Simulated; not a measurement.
The same group exchange along the group F, Cl, Br.

Isolated molecules relaxed with PBE0-D4/def2-TZVP; ΔE leaves out vibrations. CCSD(T)/CBS is the MP2 limit (def2-TZVPP, def2-QZVPP) plus CCSD(T) − MP2 in def2-TZVPP, frozen cores. For Br, Mg outer-core shells are correlated without core-valence functions, which leaves a few kJ/mol of doubt a bond. Scalar relativity is left out up to krypton. One conformer a species, not always the lowest.

| reaction | CCSD(T)/CBS(def2) (kJ/mol) |
| --- | --- |
| `C[O][Mg][F]` + `Sc1ccccc1` → `C[O][Mg][SH]` + `Fc1ccccc1` | ? |
| `C[O][Mg][Cl]` + `Sc1ccccc1` → `C[O][Mg][SH]` + `Clc1ccccc1` | 80 |
| `C[O][Mg][Br]` + `Sc1ccccc1` → `C[O][Mg][SH]` + `Brc1ccccc1` | 83 |

Task: Fill in the missing values. (Estimate.)

Result: the program gave: `C[O][Mg][F]` + `Sc1ccccc1` → `C[O][Mg][SH]` + `Fc1ccccc1`: +75.8 kJ/mol.

Largest T1 diagnostic: 0.012, for `C[O][Mg][F]`.

Wall-clock times of runs on species here: PBE0-D4/def2-TZVP vibrational analysis (8 runs), 26 s to 4.7 min each. They ran on 2 to 4 threads of various AMD EPYC and Intel Xeon processors (where recorded), plus one NVIDIA H100 GPU for 3 of the runs. Some shared hosts and GPUs; development build.
